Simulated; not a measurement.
Q: Coulomb parameter of the 3d shell of the titanium ion Ti2+ in the model configuration [Ar] 3d1 4s1, as a second difference U = [E(n + 1) + E(n - 1) - 2 E(n)] / (1)^2 with all orbitals relaxed. "Bare": the charge of the atom changes with n. "Screened": the 4s shell takes up the change at fixed total charge, which measures U(3d,3d) + U(4s,4s) - 2 U(3d,4s). Calculated with a radial shooting solver on a logarithmic mesh with Libxc functionals: scalar-relativistic Kohn-Sham, r2SCAN, spin-unpolarised, spherical densities, finite nucleus; meta-GGA in the generalised Kohn-Sham scheme; Fermi nuclear charge, rms radius 3.5921 fm. Estimate both.

A: U(bare) = 14.793 eV, U(screened by 4s) = 2.954 eV, against the Slater integral F0(3d,3d) = 19.097 eV with frozen orbitals.

Run times: 5 timed runs behind this took 0.06 to 0.08 s of wall time each (median 0.06 s), on one thread (processor not recorded).
